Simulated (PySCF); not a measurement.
A geometry optimisation, step by step.

Au(CO)(OH), CHAuO2 (singlet state).
Bonds: Au1–C2, Au1–O4, C2–O3. Hydrogens: H5 on O4.

Computed by this run: PBE0-D3(BJ)/def2-SVP geometry optimisation, gas phase, def2 core potentials past Kr in PySCF; density fitting, grid level 1; the optimiser is geomeTRIC in internal coordinates, started from a GFN2-xTB structure with every atom displaced at random (about 0.03 Å). The frame can shift and turn from step to step; on so coarse a grid that alone can change the energy by a few meV, and forces under 0.02 eV/Å are noise.

Step 0: E = -8831.2193 eV, largest atomic force 2.923 eV/Å
```
atom  x, y, z in Å  |  force x, y, z in eV/Å
Au1    -0.010    0.066   -0.085   -0.015   0.242  -2.455
C2     -0.101    0.199    1.688    0.101  -0.294   0.046
O3     -0.131    0.191    2.804   -0.141   0.190   2.913
O4      0.021    0.103   -1.998   -0.219   0.627  -0.141
H5      0.296   -0.670   -2.471    0.273  -0.765  -0.363
```

Step 1: E = -8831.3988 eV, largest atomic force 0.254 eV/Å
```
atom  x, y, z in Å  |  force x, y, z in eV/Å
Au1    -0.024    0.108   -0.129    0.017  -0.050  -0.012
C2     -0.099    0.194    1.757    0.029  -0.075  -0.229
O3     -0.130    0.191    2.891   -0.002   0.034  -0.073
O4      0.020    0.101   -2.069   -0.082   0.203   0.130
H5      0.307   -0.703   -2.513    0.038  -0.113   0.184
```

Step 2: E = -8831.4090 eV, largest atomic force 0.239 eV/Å
```
atom  x, y, z in Å  |  force x, y, z in eV/Å
Au1    -0.027    0.114   -0.140    0.000  -0.015   0.239
C2     -0.095    0.189    1.740    0.018  -0.049  -0.065
O3     -0.123    0.186    2.875   -0.001   0.027  -0.058
O4      0.012    0.110   -2.065   -0.036   0.089  -0.205
H5      0.307   -0.711   -2.472    0.019  -0.052   0.089
```

Step 3: E = -8831.4125 eV, largest atomic force 0.088 eV/Å
```
atom  x, y, z in Å  |  force x, y, z in eV/Å
Au1    -0.030    0.120   -0.142    0.000  -0.004   0.028
C2     -0.090    0.186    1.731    0.004  -0.016   0.053
O3     -0.115    0.187    2.866    0.001   0.014  -0.013
O4      0.003    0.116   -2.073   -0.014   0.024  -0.084
H5      0.307   -0.720   -2.444    0.009  -0.019   0.015
```

Step 4: E = -8831.4129 eV, largest atomic force 0.038 eV/Å
```
atom  x, y, z in Å  |  force x, y, z in eV/Å
Au1    -0.032    0.121   -0.144    0.000  -0.002  -0.017
C2     -0.087    0.187    1.731    0.000  -0.005   0.037
O3     -0.110    0.191    2.865    0.003   0.009  -0.010
O4     -0.002    0.115   -2.077   -0.006   0.001  -0.010
H5      0.306   -0.724   -2.437    0.003  -0.003  -0.001
```

Step 5: E = -8831.4130 eV, largest atomic force under 0.02 eV/Å
```
atom  x, y, z in Å  |  force x, y, z in eV/Å
Au1    -0.033    0.120   -0.144    0.000   0.000  -0.010
C2     -0.084    0.189    1.731   -0.001  -0.002   0.007
O3     -0.106    0.197    2.866    0.003   0.006  -0.004
O4     -0.006    0.112   -2.079   -0.003  -0.006   0.009
H5      0.305   -0.727   -2.436    0.001   0.002  -0.003
```

**Question.** Summarise the path.

**Answer.** The energy falls by 0.1937 eV from step 0 to step 5; nine tenths of that is first reached at step 1. It falls at every step. The largest force goes from 2.923 to under 0.02 eV/Å. Among the bonds Au1–C2 changes most, from 1.780 to 1.878 Å; the atoms move by 0.069 Å rms after alignment.

What follows is the cost of the whole optimisation. Hardware: Intel Xeon 6975P-C, one thread (shared host). Cost: 13 s of wall time, 0.32 GiB resident at most.
